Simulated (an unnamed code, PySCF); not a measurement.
Stretching the N5–H6 bond in H6InN (SMILES N.[InH3]) (multiplicity 1 held, fragments rigid). Energies count from the point at 1.014 Å.
Geometry at that point (charge 0, multiplicity 1):
```
atom    x (Å)    y (Å)    z (Å)
----  -------  -------  -------
In    -0.3196  -0.0495   0.2361
H      0.5399  -0.8025   1.5501
H     -0.7235   1.6402   0.3527
H     -1.2110  -1.0539  -0.8723
N      1.6192   0.2510  -1.1964
H      1.3560   0.6955  -2.0691
H      2.0478  -0.6421  -1.4135
H      2.3147   0.8332  -0.7427
```

| level | energy at R = 3.245 Å (kcal/mol) | cost |
|---|---|---|
| R-HF/3-21G | 221.62 | - |
| U-HF/LANL2DZ | 94.39 | - |
| U-HF/def2-TZVPP | 92.27 | - |
| R-PBE/def2-TZVPP | 143.77 | ×1 |
| U-PBE/def2-TZVPP | 117.08 | - |
| R-r2SCAN/def2-TZVPP | 154.44 | ×2 |
| U-r2SCAN/def2-TZVPP | 116.78 | - |
| R-B3LYP/LANL2DZ | 161.80 | - |
| U-B3LYP/def2-TZVPP | 119.03 | - |
| R-wB97X-V/def2-TZVPP | 184.85 | ×1 |
| U-wB97X-V/def2-TZVPP | 121.92 | - |
| R-MP2/def2-TZVPP | 147.15 | - |
| R-SCS-MP2/def2-TZVPP | 138.20 | - |
| U-SCS-MP2/def2-TZVPP | 123.81 | - |
| R-CCSD/def2-TZVPP | 135.96 | - |
| U-CCSD/def2-TZVPP | 120.43 | - |
| R-CCSD(T)/def2-TZVPP | 114.34 | ×10 |
| U-CCSD(T)/def2-TZVPP | 121.58 | - |
| SC-NEVPT2 on CASSCF(2,2)/def2-TZVPP | 121.97 | - |
| FIC-MRCISD+Q on CASSCF(2,2)/def2-TZVPP | 120.69 | - |

The rows run from 92.27 (U-HF/def2-TZVPP) to 221.62 kcal/mol (R-HF/3-21G). In def2-TZVPP the value moves U-HF 92.27, U-CCSD 120.43, U-CCSD(T) 121.58, a shift of 29.31 from U-HF to U-CCSD(T). The 4 U-functionals in def2-TZVPP without D3 or D4 span 5.14, from U-r2SCAN to U-wB97X-V. Restricted coupled cluster breaks down at this long bond: R-CCSD ends too high (135.96) and the perturbative triples pull R-CCSD(T) too low (114.34), beside 120.69 from FIC-MRCISD+Q, which is a failure of the method and not the bond's true energy.

Restricted levels (R-, RO-) in cc, def2 and unpolarised 6-31G sets keep to the state of the molecule at rest. U- levels take the lowest unrestricted solution at each point, which mixes spins at long bonds. Active spaces are followed from a long bond inwards. Curves can end on different states.

Correlated levels freeze the cores. Filled d and f shells under p-block atoms count as core. Rows in 3-21G, LANL2DZ carry no dispersion term and start afresh at each structure; the Pople sets are all-electron and without relativity. LANL2DZ brings its own core potentials from Na on.

Doubts at one or more of the structures used: a restricted determinant that unrestricted orbitals would lower (R-HF/3-21G, R-PBE/def2-TZVPP, R-r2SCAN/def2-TZVPP, R-wB97X-V/def2-TZVPP, R-MP2/def2-TZVPP, R-SCS-MP2/def2-TZVPP, R-CCSD/def2-TZVPP, R-CCSD(T)/def2-TZVPP); a spin-contaminated determinant (U-HF/LANL2DZ, U-HF/def2-TZVPP, U-PBE/def2-TZVPP, U-r2SCAN/def2-TZVPP, U-B3LYP/def2-TZVPP, U-wB97X-V/def2-TZVPP, U-SCS-MP2/def2-TZVPP, U-CCSD/def2-TZVPP, U-CCSD(T)/def2-TZVPP); other coupled-cluster roots lie near (R-CCSD/def2-TZVPP, R-CCSD(T)/def2-TZVPP).

Programs: unnamed code (Gaussian basis) for Hartree–Fock, density functionals and correlated methods; PySCF for 3-21G rows, LANL2DZ rows. Each number belongs to the level named beside it. In def2 rows elements past Kr take small-core potentials, without spin–orbit coupling.

Costs are rough ratios of core time to R-PBE/def2-TZVPP (about 8 s over the structures, on one shared machine); a dash marks a level with no comparable run of its own.

The unnamed code is an electronic-structure program.
